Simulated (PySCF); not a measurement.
From a computed spectrum to the compound

A species of 5 atoms with charge 0 has these harmonic modes (PBE0, small Gaussian bases with core potentials, PySCF 2.14.0):

```csv
cm⁻¹,km/mol,symmetry
112,8.4,b1
344,56.6,a1
352,6.1,b2
682,0.0,b2
758,49.1,a1
841,24.3,b1
1002,82.2,a1
1145,331.2,b2
1862,695.3,a1
```

Q: Which species is it, and in which structure?

A: Yb(CO3) (singlet in the valence; each metal's 4f electrons, 14 of them, lie in its core potential, out of spins and levels):
```xyz
5

Yb    0.0000    0.0000   -0.6449
O     1.1155    0.0000    1.1940
O    -1.1155    0.0000    1.1940
C     0.0000    0.0000    1.9537
O     0.0000    0.0000    3.1588
```
Ideal gas at 298.15 K and 1 bar: S = 310.6 J/(mol K), Cp = 66.4 J/(mol K), H − H(0 K) = 14.6 kJ/mol (rigid rotor, harmonic modes, spin degeneracy alone, that of the 4f electrons in the core included). An lcecp potential fixes the number of 4f electrons, so in runs with it no electron can move into or out of that shell.
 The answer isn't unique; the calculation gave this one.

Run time: the PySCF run behind this (5 atoms in its input) took 41 s of wall time on 2 threads of Arm Neoverse V2. The host was shared with other jobs.
